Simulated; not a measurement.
C2H5GeNO can be A, `[OH][GeH2][C]1=CN1`, or B, `[GeH3][CH]1N=CO1`.

Gas-phase electronic energies from the program, PBE0-D4/def2-TZVP geometries. CBS: MP2 limit from def2 TZ/QZ plus the TZ coupled-cluster correction, frozen cores. DFT in def2-TZVPP. B3LYP here is the variant with VWN-RPA as its local correlation; programs differ in this. For Ge outer-core shells are correlated without core-valence functions, which leaves a few kJ/mol of doubt a bond. Scalar relativity is left out up to krypton. One conformer a species, not always the lowest.

A:

```xyz
10

O     0.384   -0.305    2.290
Ge   -0.622    0.528    1.082
C    -0.160   -0.112   -0.658
C    -0.301   -0.529   -1.859
N     1.060   -0.048   -1.610
H     1.287    0.020    2.303
H    -2.065    0.146    1.417
H    -0.350    2.040    1.136
H    -0.879   -0.878   -2.696
H     1.647   -0.862   -1.404
```

B:

```xyz
10

Ge   -1.365   -0.699    0.066
C     0.038    0.691    0.106
N     1.169    0.388    0.976
C     1.832    0.324   -0.117
O     0.918    0.605   -1.075
H    -2.352   -0.380   -1.066
H    -2.094   -0.686    1.416
H    -0.670   -2.043   -0.176
H    -0.345    1.708    0.212
H     2.868    0.093   -0.344
```

Problem. Which isomer does CCSD(T)/CBS put lower? Give the gap. (Estimate.)

Solution. The calculation gave: B, by 17.8 kcal/mol.

Problem. Give E(B) − E(A) in kcal/mol with CCSD/def2-TZVPP, ωB97M-V, B3LYP-D4, MP2/def2-TZVPP, B2PLYP, PBE0-D4, PBE-D4. (Best estimate.)

Solution. The calculation gave: CCSD/def2-TZVPP -18.8, ωB97M-V -20.5, B3LYP-D4 -19.8, MP2/def2-TZVPP -17.2, B2PLYP -18.8, PBE0-D4 -22.0, PBE-D4 -22.0. None reverses the order clearly.

Largest T1 diagnostic: 0.014.

Wall-clock times of runs on species here (10 atoms): PBE-D4/def2-TZVPP single point (2 runs), 1.1 to 2.5 s each; PBE0-D4/def2-TZVPP single point (2 runs), 1.2 to 3.1 s each; B3LYP-D4/def2-TZVPP single point (2 runs), 1.9 to 4.7 s each; wB97M-V/def2-TZVPP single point (2 runs), 4.1 to 12 s each; PBE0-D4/def2-TZVP relaxation (2 runs), 14 to 46 s each; CCSD(T)/def2-TZVPP single point (2 runs), 63 s to 3.6 min each. They ran on 4 threads of AMD EPYC 9R45 or Arm Neoverse V1. The hosts were shared, and the program was a development build.
